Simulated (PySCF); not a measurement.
# What settings do to a single point of Lu(NCS)3

The sound run of Lu(NCS)3 (singlet in the valence; each metal's 4f electrons, 14 of them, lie in its core potential, out of spins and levels) uses PySCF 2.14.0, RKS B3LYP, Lu lcecp-1-SVP with ECP60, N def2-SVP, C def2-SVP, S def2-SVP; non-relativistic Hamiltonian with scalar-relativistic core potentials where named; density fitting; no spin-orbit coupling, grid (50, 194), threshold 1e-8 Eh and 55 cycles, at the relaxed geometry:

```xyz
10

Lu    0.0000    0.0000    0.0000
N     2.1367    0.0000    0.0000
C     3.3444    0.0000    0.0000
S     4.9262    0.0000    0.0000
N    -1.0683    1.8504    0.0000
C    -1.6722    2.8964    0.0000
S    -2.4631    4.2663    0.0000
N    -1.0684   -1.8504    0.0000
C    -1.6722   -2.8964    0.0000
S    -2.4631   -4.2662    0.0000
```

There Lu1 has a Mulliken charge of 1.21 e and the dipole about the centre of mass is 0.00 D. Each run below changes one thing and starts from free metal ions and neutral atoms unless it says otherwise; with 55 cycles, smearing, a level shift and second-order steps follow where DIIS fails, and their cycles count. Energy shifts count from the sound run. On f atoms grids over 110 angular points are at least (60, 302).

```csv
change,outcome,cycles,energy shift (eV),largest force component (eV/Å),charge on Lu1 (e),dipole about the centre of mass (D)
start from a density of up to 30 smeared cycles (not counted),converged,8,0.0000,0.01,1.21,0.00
```

One further run converged with energy shift (eV) 4.25, largest force component (eV/Å) 1.99, charge on Lu1 (e) 1.14, dipole about the centre of mass (D) 0.38. Which change was it?
A. grid (15, 26)
B. charge changed by +4, spin kept, limit 62 cycles
C. threshold 1e-05

A.

And the other changes listed?


| change | outcome | cycles | energy shift (eV) | largest force component (eV/Å) | charge on Lu1 (e) | dipole about the centre of mass (D) |
| --- | --- | --- | --- | --- | --- | --- |
| charge changed by +4, spin kept, limit 62 cycles | converged | 37 | – | 1.84 | 1.64 | 0.01 |
| threshold 1e-05 | converged | 8 | 0.0000 | 0.01 | 1.21 | 0.00 |

Unsound on purpose, so not properties of the compound: grid (15, 26); charge changed by +4, spin kept, limit 62 cycles.

Forces carry noise of the integration grid, about 0.01 to 0.03 eV/Å.

An lcecp potential fixes the number of 4f electrons, so in runs with it no electron can move into or out of that shell.

Time and hardware: 6 timed runs behind this (inputs of 10 atoms) took 8.6 to 70 s of wall time each (median 17 s), on 4 threads of Intel Xeon 6975P-C (Granite Rapids). The hosts were shared, so the times are rough.
